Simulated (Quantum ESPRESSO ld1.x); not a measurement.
Ra IV, 85 electrons, occupied as [Hg] 6p4 7p1 (not the ground configuration). Calculated with ld1.x of Quantum ESPRESSO 7.5: scalar-relativistic Kohn-Sham, LDA (Slater exchange, VWN5 correlation), spin-polarised, spherical densities, point nucleus; open shells are filled with parallel spins first.

Radial electron density D(r) = 4 pi r^2 rho(r):

```
   r/bohr * D(r) (the largest magnitude, 169, reaches the edge; | marks zero)
 0.001734 |           *
 0.002035 |             *
 0.002388 |                *
 0.002802 |                   *
 0.003288 |                       *
 0.003828 |                          *
 0.004493 |                              *
 0.005272 |                                 *
 0.006187 |                                    *
  0.00726 |                                      *
  0.00852 |                                        *
 0.009998 |                                        *
  0.01173 |                                       *
  0.01366 |                                     *
  0.01603 |                                    *
  0.01881 |                                   *
  0.02207 |                                    *
   0.0259 |                                        *
   0.0304 |                                             *
  0.03567 |                                                  *
  0.04186 |                                                      *
  0.04874 |                                                      *
  0.05719 |                                                  *
  0.06712 |                                             *
  0.07876 |                                           *
  0.09243 |                                             *
   0.1085 |                                                 *
   0.1273 |                                                    *
   0.1494 |                                                *
   0.1739 |                                       *
   0.2041 |                                *
   0.2395 |                               *
    0.281 |                                   *
   0.3298 |                                    *
    0.387 |                              *
   0.4541 |                     *
   0.5329 |              *
   0.6204 |           *
   0.7281 |          *
   0.8544 |        *
    1.003 |      *
    1.177 |    *
    1.381 |  *
     1.62 | *
    1.902 | *
    2.214 |*
    2.598 |*
    3.049 *
    3.578 *
    4.198 *
    4.927 *
    5.782 *
    6.785 *
    7.898 *
    9.269 *
```

D(r) has 4 maxima, at r = 0.00930, 0.0450, 0.125, 0.314 bohr, and minima at 0.0185, 0.0800, 0.225 bohr, inside which lie 1.85, 10.93, 30.16 electrons.

Cost: the run behind this took 1.2 s on one thread (processor not recorded).
